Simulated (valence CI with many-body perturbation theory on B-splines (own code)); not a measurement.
Values are calculated unless marked as measured or tabulated.
# Ladder of approximations for Cn LXXIX

Method: configuration interaction combined with many-body perturbation theory (CI+MBPT): six valence electrons over a frozen Dirac-Fock core [Ar] 3d10, radial functions for each j: 9 s, 9 p, 8 d, 6 f, 3 g, 1 h, with the one-electron correlation potential Σ1 (screened to all orders), the two-electron term Σ2, the three-electron term Σ3, Breit, model QED; selected single and double excitations, second order for the rest, scaled by the run's own slope (own B-spline code, finite nucleus).

No measured spectrum was set against this ion. As an estimate, large intervals hold to a few tenths of a per cent, small ones and those within an open d or f shell to about a per cent. Among the levels kept, up to 700 cm⁻¹ of a level comes from second order outside the variational space, and about a tenth of that is noise between levels of different J, which matters for small intervals. The start configuration was taken from a lighter ion of the sequence.

Each rung adds one term. CI alone is the Dirac-Coulomb CI over the frozen core; QED comes last and gives the full result, which names the levels. Energies are above (4s^2 4p1/2^2 4p3/2^2) J=2 on the same rung, in eV.

Levels are named by their leading jj configuration (3d3/2^4 stands for four electrons in 3d with j = 3/2), which in mixed levels can hold well under half, so a name can repeat and another be missing.

| Level | CI alone | + Σ1 | + Σ2 | + Σ3 | + Breit | Full |
| --- | --- | --- | --- | --- | --- | --- |
| (4s^2 4p1/2^2 4p3/2^2) J=0 | 15.9 | 15.9 | 15.8 | 15.7 | 16.0 | 16.0 |
| (4s^2 4p1/2^2 4p3/2 4d3/2) J=2 | 301.8 | 301.3 | 300.9 | 300.9 | 300.8 | 298.8 |
| (4s^2 4p1/2^2 4p3/2 4d3/2) J=0 | 307.0 | 306.5 | 306.1 | 306.2 | 306.4 | 304.4 |
| (4s^2 4p1/2^2 4p3/2 4d3/2) J=1 | 309.2 | 308.8 | 308.2 | 308.2 | 308.2 | 306.2 |
| (4s^2 4p1/2^2 4p3/2 4d3/2) J=3 | 309.7 | 309.2 | 308.7 | 308.7 | 308.4 | 306.4 |
| (4s^2 4p1/2^2 4p3/2 4d5/2) J=4 | 474.7 | 474.5 | 474.1 | 474.1 | 471.3 | 469.6 |
| (4s^2 4p1/2^2 4p3/2 4d5/2) J=2 | 484.1 | 484.0 | 483.1 | 483.2 | 480.5 | 478.8 |
| (4s^2 4p1/2^2 4p3/2 4d5/2) J=3 | 502.2 | 502.1 | 500.6 | 500.6 | 497.8 | 496.1 |
| (4s^2 4p1/2^2 4p3/2 4d5/2) J=1 | 509.0 | 508.8 | 507.6 | 507.5 | 505.1 | 503.5 |
| (4s^2 4p1/2^2 4d3/2^2) J=2 | 609.6 | 608.6 | 607.8 | 607.8 | 607.6 | 603.6 |
| (4s^2 4p1/2^2 4d3/2^2) J=0 | 626.7 | 625.7 | 624.7 | 624.7 | 624.9 | 620.9 |
| (4s^2 4p1/2^2 4d3/2 4d5/2) J=3 | 788.1 | 787.5 | 786.4 | 786.4 | 783.5 | 780.0 |
| (4s^2 4p1/2^2 4d3/2 4d5/2) J=4 | 790.7 | 790.1 | 789.2 | 789.2 | 785.9 | 782.6 |
| (4s^2 4p1/2^2 4d3/2 4d5/2) J=2 | 796.0 | 795.4 | 794.1 | 794.1 | 791.2 | 787.7 |
| (4s^2 4p1/2^2 4d3/2 4d5/2) J=1 | 801.5 | 800.9 | 799.4 | 799.4 | 796.9 | 793.3 |
| (4s^2 4p1/2^2 4p3/2 4f5/2) J=3 | 815.3 | 814.9 | 813.7 | 813.3 | 809.6 | 807.3 |
| (4s^2 4p1/2^2 4p3/2 4f5/2) J=2 | 820.2 | 819.9 | 818.7 | 818.3 | 814.6 | 812.4 |
| (4s^2 4p1/2^2 4p3/2 4f5/2) J=1 | 823.0 | 822.7 | 821.5 | 821.1 | 817.6 | 815.5 |
| (4s^2 4p1/2^2 4p3/2 4f5/2) J=4 | 832.9 | 832.6 | 830.9 | 830.5 | 826.4 | 824.0 |
| (4s^2 4p1/2^2 4p3/2 4f7/2) J=5 | 874.8 | 874.7 | 873.8 | 873.3 | 867.6 | 865.7 |
| (4s^2 4p1/2^2 4p3/2 4f7/2) J=3 | 875.1 | 875.0 | 874.0 | 873.5 | 868.1 | 866.2 |
| (4s^2 4p1/2^2 4p3/2 4f7/2) J=4 | 877.1 | 877.0 | 876.0 | 875.5 | 870.1 | 868.1 |
| (4s^2 4p1/2^2 4p3/2 4f7/2) J=2 | 889.0 | 888.9 | 887.9 | 887.3 | 882.2 | 880.2 |
| (4s^2 4p1/2 4p3/2^3) J=1 | 947.3 | 948.2 | 949.2 | 949.2 | 939.2 | 939.2 |
| (4s^2 4p1/2 4p3/2^3) J=2 | 955.0 | 955.9 | 956.7 | 956.7 | 946.5 | 946.5 |
| (4s^2 4p1/2^2 4d5/2^2) J=4 | 982.4 | 982.0 | 979.9 | 979.8 | 974.2 | 970.9 |
| (4s^2 4p1/2^2 4d5/2^2) J=2 | 986.4 | 986.1 | 984.0 | 984.0 | 978.8 | 975.5 |
| (4s^2 4p1/2^2 4d5/2^2) J=0 | 1001.5 | 1001.2 | 999.0 | 999.0 | 994.2 | 990.9 |
| (4s^2 4p1/2^2 4d3/2 4f5/2) J=4 | 1109.1 | 1108.3 | 1107.3 | 1107.0 | 1102.8 | 1098.7 |
| (4s^2 4p1/2^2 4d3/2 4f5/2) J=2 | 1115.7 | 1114.9 | 1113.6 | 1113.3 | 1109.4 | 1105.3 |
| (4s^2 4p1/2^2 4d3/2 4f5/2) J=3 | 1129.4 | 1128.6 | 1126.9 | 1126.4 | 1122.4 | 1118.3 |

Problem. How does the ionisation energy move along the ladder, and which term matters most?

Solution. CI alone 6505.0, + Σ1 6506.8, + Σ2 6507.9, + Σ3 6507.1, + Breit 6500.3, + QED 6498.7 eV. The largest step is Breit, -6.8 eV.

Cost: the calculation behind this needed 9.9 min (wall time) on one thread of Intel Xeon at 2.3 GHz. The host was shared with other jobs, which can slow a run.
